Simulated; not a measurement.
Species: sum formula Ga₂H₄Cl₂ (charge 0, singlet). 
Geometry from a B3LYP-D3(BJ)/def2-TZVP optimisation:
```xyz
8

Ga     1.6909    -0.0060     0.0038
Ga    -1.6909     0.0060    -0.0038
Cl     0.0060     1.6875     0.0019
H      2.2956    -0.0098     1.4327
H      2.3020    -0.0066    -1.4224
Cl    -0.0060    -1.6875    -0.0019
H     -2.3020     0.0066     1.4224
H     -2.2956     0.0098    -1.4327
```
Charge 0, spin multiplicity 1.

Basis-set convergence of Hartree-Fock and MP2 correlation energies (hartree) with the program. Cores are frozen in the correlated levels unless marked. No spin-orbit coupling. Frozen are the shells of the preceding noble gas and the d and f shells that filled before the atom's block. Non-relativistic.

| basis | functions | E(HF) | E(corr, MP2) |
|---|---|---|---|
| def2-SVPD | 162 | -4767.17716 | -0.44322 |
| def2-TZVPPD | 278 | ___ | ___ |

**Question.** Some entries are withheld; supply them.

**Answer.** 
- def2-TZVPPD, E(HF): -4767.97465
- def2-TZVPPD, E(corr, MP2): -0.56026
